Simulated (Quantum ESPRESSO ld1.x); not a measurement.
Fm L, configuration [Kr] 4d10 4f5 (the NIST ground configuration). Calculated with ld1.x of Quantum ESPRESSO 7.5: Dirac Kohn-Sham, PBEsol, spin-unpolarised, spherical densities, point nucleus; open shells are shared between the two j in proportion to 2j + 1.

Radial electron density D(r) = 4 pi r^2 rho(r):

| r (bohr) | D(r) (e/bohr) |
|---|---|
| 0.0009145 | 33.75 |
| 0.001163 | 44.54 |
| 0.001478 | 58.00 |
| 0.001879 | 74.22 |
| 0.002388 | 92.93 |
| 0.003036 | 113.2 |
| 0.003829 | 132.6 |
| 0.004868 | 149.8 |
| 0.006188 | 160.9 |
| 0.007866 | 163.2 |
| 0.01 | 156.8 |
| 0.01271 | 146.3 |
| 0.01616 | 140.8 |
| 0.02054 | 149.7 |
| 0.02612 | 172.6 |
| 0.0332 | 194.0 |
| 0.04221 | 193.4 |
| 0.05366 | 171.8 |
| 0.06821 | 161.0 |
| 0.08671 | 179.4 |
| 0.1102 | 187.7 |
| 0.1401 | 146.3 |
| 0.1767 | 103.2 |
| 0.2247 | 105.5 |
| 0.2856 | 105.5 |
| 0.3631 | 61.34 |
| 0.4615 | 17.65 |
| 0.5867 | 2.231 |
| 0.7459 | 0.1051 |
| 0.9482 | 0.001472 |

D(r) has 4 maxima, at r = 0.00738, 0.0371, 0.103, 0.255 bohr, and minima at 0.0160, 0.0661, 0.195 bohr, inside which lie 2.13, 10.88, 30.04 electrons.

Cost: the calculation behind this took 0.78 s of wall time on one thread (processor not recorded).
